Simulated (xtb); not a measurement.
Al$_{2}$Br$_{4}$F$_{2}$, singlet, geometry from GFN2-xTB (such geometries of metal compounds can be far from the true shape); GFN1-xTB (xtb).

xtb was given this input:
```
$ xtb mol.xyz --gfn 1 --ohess --json

# file mol.xyz
8

Al     1.44833137    -0.00456803     0.00615015
Al    -1.44833137     0.00456803    -0.00615015
F      0.00360269     1.15540306     0.00976137
Br     2.33693806    -0.02457620     2.04644962
Br     2.35434180     0.00977992    -2.02652870
F     -0.00360269    -1.15540306    -0.00976137
Br    -2.35434180    -0.00977992     2.02652870
Br    -2.33693806     0.02457620    -2.04644962
```

Question: Predict the main parts of the log of this xtb run.

Answer: 
```
   ID    Z sym.   atoms
    1   13 Al     1, 2
    2    9 F      3, 6
    3   35 Br     4, 5, 7, 8

           -------------------------------------------------
          |                Calculation Setup                |
           -------------------------------------------------

           -------------------------------------------------
          |                 G F N 1 - x T B                 |
           -------------------------------------------------

          ...................................................
          :                      SETUP                      :
          :.................................................:
          :  # basis functions                  68          :
          :  # atomic orbitals                  62          :
          :  # shells                           22          :
          :  # electrons                        48          :
          :  # halogen bonds                     0          :
          :  max. iterations                   250          :
          :  Hamiltonian                  GFN1-xTB          :
          :  restarted?                      false          :
          :  GBSA solvation                  false          :
          :  PC potential                    false          :
          :  electronic temp.          300.0000000     K    :
          :  accuracy                    1.0000000          :
          :  -> integral cutoff          0.2500000E+02      :
          :  -> integral neglect         0.1000000E-07      :
          :  -> SCF convergence          0.1000000E-05 Eh   :
          :  -> wf. convergence          0.2000000E-04 e    :
          :  Broyden damping             0.4000000          :
          :  net charge                          0          :
          :  unpaired electrons                  0          :
          ...................................................

 iter      E             dE          RMSdq      gap      omega  full diag
   1    -28.8547697 -0.288548E+02  0.609E+00    4.15       0.0  T
   2    -28.8972753 -0.425056E-01  0.428E+00    5.01       1.0  T
   3    -28.8958678  0.140744E-02  0.216E+00    4.28       1.0  T
   4    -28.9295674 -0.336996E-01  0.155E-01    4.65       1.0  T
   5    -28.9297279 -0.160439E-03  0.197E-02    4.63       1.8  T
   6    -28.9297351 -0.717532E-05  0.169E-03    4.64      21.0  T
   7    -28.9297351 -0.345369E-08  0.373E-04    4.64      94.8  T
   8    -28.9297351 -0.120087E-08  0.700E-06    4.64    5050.5  T
   9    -28.9297351 -0.667910E-12  0.123E-06    4.64   28699.3  T

   *** convergence criteria satisfied after 9 iterations ***

         :::::::::::::::::::::::::::::::::::::::::::::::::::::
         ::                     SUMMARY                     ::
         :::::::::::::::::::::::::::::::::::::::::::::::::::::
         :: total energy             -28.857463874049 Eh    ::
         :: gradient norm              0.057863856417 Eh/a0 ::
         :: HOMO-LUMO gap              4.639726729617 eV    ::
         ::.................................................::
         :: SCC energy               -28.929735063614 Eh    ::
         :: -> electrostatic           0.048728239598 Eh    ::
         :: repulsion energy           0.077976301514 Eh    ::
         :: dispersion energy         -0.005705111950 Eh    ::
         :: halogen bond corr.         0.000000000000 Eh    ::
         :: add. restraining           0.000000000000 Eh    ::
         :: total charge              -0.000000000000 e     ::
         :::::::::::::::::::::::::::::::::::::::::::::::::::::

      -----------------------------------------------------------
     |                   =====================                   |
     |                        A N C O P T                        |
     |                   =====================                   |
     |               Approximate Normal Coordinate               |
     |                Rational Function Optimizer                |
[...]
 * total energy  :   -28.8574639 Eh     change       -0.4263256E-13 Eh
 * total energy  :   -28.8609313 Eh     change       -0.3467465E-02 Eh
 * total energy  :   -28.8645510 Eh     change       -0.3619678E-02 Eh
 * total energy  :   -28.8651288 Eh     change       -0.5777458E-03 Eh
 * total energy  :   -28.8654111 Eh     change       -0.2823401E-03 Eh
 * total energy  :   -28.8655057 Eh     change       -0.9458135E-04 Eh
 * total energy  :   -28.8655110 Eh     change       -0.5279461E-05 Eh
 * total energy  :   -28.8655113 Eh     change       -0.3482693E-06 Eh
   *** GEOMETRY OPTIMIZATION CONVERGED AFTER 8 ITERATIONS ***
         :: total energy             -28.865511312401 Eh    ::
[...]
           -------------------------------------------------
          |             Thermodynamic Functions             |
           -------------------------------------------------

d2h symmetry found (for desy threshold:  0.10E+00) used in thermo

          ...................................................
          :                      SETUP                      :
          :.................................................:
          :  # frequencies                          18      :
          :  # imaginary freq.                       0      :
          :  linear?                             false      :
          :  only rotor calc.                    false      :
          :  symmetry                              d2h      :
          :  rotational number                       4      :
          :  scaling factor                  1.0000000      :
          :  rotor cutoff                   50.0000000 cm⁻¹ :
          :  imag. cutoff                  -20.0000000 cm⁻¹ :
          :.................................................:

    mode    ω/cm⁻¹     T·S(HO)/kcal·mol⁻¹    T·S(FR)/kcal·mol⁻¹   T·S(vib)
   ------------------------------------------------------------------------
       1     25.43    -1.83571 (  6.28%)    -1.25670 ( 93.72%)    -1.29303
       2     31.02    -1.71820 ( 12.91%)    -1.19787 ( 87.09%)    -1.26503
       3     56.46    -1.36469 ( 61.92%)    -1.02051 ( 38.08%)    -1.23362
       4     81.06    -1.15235 ( 87.36%)    -0.91338 ( 12.64%)    -1.12213
       5     88.84    -1.09882 ( 90.88%)    -0.88625 (  9.12%)    -1.07944
       6     89.46    -1.09476 ( 91.11%)    -0.88418 (  8.89%)    -1.07603
       7    147.50    -0.80625 ( 98.70%)    -0.73605 (  1.30%)    -0.80533
       8    156.12    -0.77408 ( 98.96%)    -0.71923 (  1.04%)    -0.77351
       9    176.95    -0.70374 ( 99.37%)    -0.68213 (  0.63%)    -0.70360
      10    206.39    -0.61877 ( 99.66%)    -0.63654 (  0.34%)    -0.61883
   ------------------------------------------------------------------------

   temp. (K)  partition function   enthalpy   heat capacity  entropy
                                   cal/mol     cal/K/mol   cal/K/mol   J/K/mol
 298.15  VIB  0.209E+06             5972.787     27.724     40.364
         ROT  0.178E+07              888.752      2.981     31.581
         INT  0.372E+12             6861.539     30.705     71.945
         TR   0.808E+28             1481.254      4.968     43.915
         TOT                        8342.7931    35.6731   115.8608   484.7615

       T/K    H(0)-H(T)+PV         H(T)/Eh          T*S/Eh         G(T)/Eh
   ------------------------------------------------------------------------
    298.15    0.132951E-01    0.238730E-01    0.550492E-01   -0.311762E-01
   ------------------------------------------------------------------------

         :::::::::::::::::::::::::::::::::::::::::::::::::::::
         ::                  THERMODYNAMIC                  ::
         :::::::::::::::::::::::::::::::::::::::::::::::::::::
         :: total free energy         -28.896687512214 Eh   ::
         ::.................................................::
         :: total energy              -28.865511312401 Eh   ::
         :: zero point energy           0.010577912491 Eh   ::
         :: G(RRHO) w/o ZPVE           -0.041754112305 Eh   ::
         :: G(RRHO) contrib.           -0.031176199813 Eh   ::
         :::::::::::::::::::::::::::::::::::::::::::::::::::::

optimized geometry written to: xtbopt.xyz

           -------------------------------------------------
          | TOTAL ENERGY              -28.865511312401 Eh   |
          | TOTAL ENTHALPY            -28.841638312909 Eh   |
          | TOTAL FREE ENERGY         -28.896687512214 Eh   |
          | GRADIENT NORM               0.000066148504 Eh/α |
          | HOMO-LUMO GAP               4.357985291230 eV   |
           -------------------------------------------------

normal termination of xtb
```
